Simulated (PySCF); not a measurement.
Metal series [M(H2O)6]3+, each in one or more spin states. All species are isolated molecules in the gas phase. One relaxed conformer stands for each flexible species; it need not be the lowest. Multiplicities are imposed; where one is given, others were not computed.

The LUMO from two functionals at the same geometries (r2SCAN-D4/def2-SVP), both in PySCF: PBE-D3(BJ)/def2-TZVP and TPSSh-D3(BJ)/def2-TZVP. 

```
species                                PBE-D3(BJ)/def2-TZVP (eV)  TPSSh-D3(BJ)/def2-TZVP (eV)
-------------------------------------  -------------------------  ---------------------------
M = Sc, multiplicity 1                                    -16.13                       -15.54
M = Rh, multiplicity 1 ([Rh(H2O)6]3+)                     -17.81                       -17.23
M = Ir, multiplicity 1 ([Ir(H2O)6]3+)                     -16.56                       -15.90
```

Over these rows, drawn at random from the members with no instability flagged (it was tested for open shells, ions and some series alone), PBE minus TPSSh-D3(BJ): mean -0.61 eV, from -0.66 eV to -0.58 eV.
